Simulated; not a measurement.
Values are calculated unless marked as measured or tabulated.
Problem. Isoelectronic series with 85 electrons, all held in the configuration [Hg] 6p5, which need not be the ground one along the series. Level of theory: Dirac Kohn-Sham, BLYP, spin-unpolarised, spherical densities, finite nucleus; open shells fill j = l - 1/2 first; Fermi nuclear charge, rms radius of each element as measured or else 0.836 A^(1/3) + 0.57 fm (a radial shooting solver on a logarithmic mesh with Libxc functionals). Total energies (hartree) and mean radii <r> (bohr):

| ion | E (hartree) | 6p3/2 | 6p1/2 |
|---|---|---|---|
| At | -22920.7090 | 2.787 | 2.386 |
| Np8+ | -28847.5953 | 1.576 | 1.430 |
| Md16+ | -35730.9692 | 1.194 | 1.079 |
| Ts32+ | -53064.1536 | 0.8314 | 0.7250 |

Estimate the row of Mt24+.

Solution. E (hartree) -43724.1443; 6p3/2 0.9771; 6p1/2 0.8702.

Cost: 5 timed runs behind this took 0.23 to 0.24 s of wall time each (median 0.23 s), on one thread (processor not recorded).
